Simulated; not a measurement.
Reactions of CH₈AlBSn (`[BH2][SnH2][AlH][CH3]`).

Computed with an electronic-structure code on PBE0-D4/def2-TZVP structures; ΔE is electronic, products minus reactants. CCSD(T)/CBS is the MP2 limit (def2-TZVPP, def2-QZVPP) plus CCSD(T) − MP2 in def2-TZVPP, frozen cores. This one scheme is used for every species. Functionals use def2-TZVPP. B3LYP here is the variant with VWN-RPA as its local correlation; programs differ in this. Elements past krypton have def2 core potentials. For Se, Sn outer-core shells are correlated without core-valence functions, which leaves a few kJ/mol of doubt a bond. Scalar relativity is left out up to krypton. One conformer a species, not always the lowest. Close contacts that the SMILES don't draw, and that count in the energies: Cl···B 2.10 Å in `[BH2][SnH2][CH2]Cl`.

```csv
reaction,CCSD/CBS(def2) (kJ/mol),PBE-D4 (kJ/mol),B3LYP-D4 (kJ/mol),r2SCAN-D4 (kJ/mol),CCSD(T)/CBS(def2) (kJ/mol)
`[BH2][SnH2][AlH][CH3]` + `OC1C[SiH2]1` → `BC1C[SiH2]1` + `[CH3][AlH][SnH2][OH]`,-183,-182,-182,-188,-187
`[BH2][SnH2][AlH][CH3]` + `CCl` → `[BH2][SnH2][CH2]Cl` + `[CH3][AlH2]`,76,64,74,69,68
`[BH2][SnH2][AlH][CH3]` + `N=CCl` → `B/N=C\Cl` + `[CH3][AlH][SnH3]`,-117,-138,-141,-138,-119
`[BH2][SnH2][AlH][CH3]` + `C[Si](O)(O)O` → `BO[Si](C)(O)O` + `[CH3][AlH][SnH3]`,-138,-135,-149,-142,-137
`[BH2][SnH2][AlH][CH3]` + `ClC[SiH2][SeH]` → `[CH3][AlH][SiH2][SeH]` + `[BH2][SnH2][CH2]Cl`,63,39,60,52,55
`[BH2][SnH2][AlH][CH3]` + `ClCCl` → `[CH3][AlH][Cl]` + `[BH2][SnH2][CH2]Cl`,-177,-175,-173,-183,-183
`[BH2][SnH2][AlH][CH3]` + `CCOC` → `BCCOC` + `[CH3][AlH][SnH3]`,-3,-4,-8,-7,-2
`[BH2][SnH2][AlH][CH3]` + `CF` → `[BH2][SnH2][CH2]F` + `[CH3][AlH2]`,93,99,91,97,94
`[BH2][SnH2][AlH][CH3]` + H₂O → `[BH2][SnH2][OH]` + `[CH3][AlH2]`,42,54,38,44,44
`[BH2][SnH2][AlH][CH3]` + `C=CNC` → `BN(C)C=C` + `[CH3][AlH][SnH3]`,-162,-159,-167,-163,-164
```

Largest T1 diagnostic: 0.014, for `B/N=C\Cl`.

Wall-clock times of runs on species here (3 to 14 atoms): PBE-D4/def2-TZVPP single point (24 runs), 0.25 to 6 s each on 2 to 4 threads, plus one NVIDIA H100 GPU for one of the runs; PBE0-D4/def2-TZVP vibrational analysis (20 runs), 0.8 s to 5.2 min each on 2 to 4 threads. They ran on various AMD EPYC, Arm Neoverse and Intel Xeon processors (where recorded). Some hosts and some GPUs were shared with other jobs. The program was a development build.
